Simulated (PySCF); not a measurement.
Start geometry of `CN[SiH2]/N=C/C(F)(F)C(F)(F)F` from GFN2-xTB (Å):
```
atom  x, y, z in Å
C1    -3.7637   -0.0670    0.2994
N2    -2.3648   -0.2658    0.3068
Si3   -1.2241    0.9912    0.3006
N4     0.2945    0.0559    0.2337
C5     1.3720    0.2546    0.7208
C6     2.5184   -0.6903    0.4381
F7     2.1618   -1.9933    0.5193
F8     3.5495   -0.5232    1.3208
C9     3.0826   -0.4279   -0.9623
F10    3.4411    0.8470   -1.0947
F11    2.1627   -0.6864   -1.9069
F12    4.1604   -1.1745   -1.2435
H13   -4.3288   -0.8665    0.7611
H14   -4.1933    0.0794   -0.7132
H15   -4.0111    0.8562    0.8503
H16   -2.1011   -1.1302   -0.1000
H17   -1.1013    1.8896   -0.8614
H18   -1.3816    1.7910    1.5355
H19    1.6764    1.0860    1.3780
```

Question: What comes out of this run: PBE0-D3(BJ)/def2-SVP geometry optimisation, gas phase (PySCF)?

Answer: 
```
atom  x, y, z in Å
C1    -3.370   -0.070    0.656
N2    -2.771    0.281   -0.611
Si3   -1.250    1.046   -0.807
N4     0.116   -0.057   -0.540
C5     0.985    0.112    0.350
C6     2.102   -0.900    0.559
F7     1.825   -2.062   -0.033
F8     2.251   -1.107    1.886
C9     3.459   -0.406    0.027
F10    3.770    0.752    0.607
F11    3.394   -0.218   -1.284
F12    4.415   -1.283    0.289
H13   -3.175   -1.114    0.964
H14   -4.462    0.078    0.641
H15   -2.971    0.581    1.450
H16   -3.138   -0.238   -1.400
H17   -1.124    1.498   -2.218
H18   -1.143    2.167    0.183
H19    1.037    0.965    1.062
```

The energy falls by 8.9 kcal/mol over 32 energy and gradient evaluations, the largest force component goes from 0.0924 to 2.7e-04 Eh/bohr, and the atoms move by 1.160 Å rms after alignment. The bond that changes most is N4=C5 (C=N nitrogen to C=N carbon), which lengthens by 0.056 Å. Bonds longer at the end by more than 0.005 Å: 10 of 18; shorter: 6. Among the angles that change most is N2–Si3–N4, from 100.6° to 112.9°. Among the dihedrals that turn most is C1–N2–Si3–N4, from -177° to 76°. Rotational constants go from 1664, 358.9, 348.6 to 1710, 356.1, 335.2 MHz. The orientation of the end geometry is arbitrary; only internal coordinates are fixed.

The run used 207 basis functions and 239 SCF cycles in all. The run took 7.7 min wall, 19 min CPU on 2 threads of an AMD EPYC 7B13, no GPU (shared host), and the process peaked at 1.1 GiB of memory.

No PBE0-D3(BJ)/def2-SVP frequencies stand behind this structure, so it isn't proved a minimum. The numbers are those of one conformer.
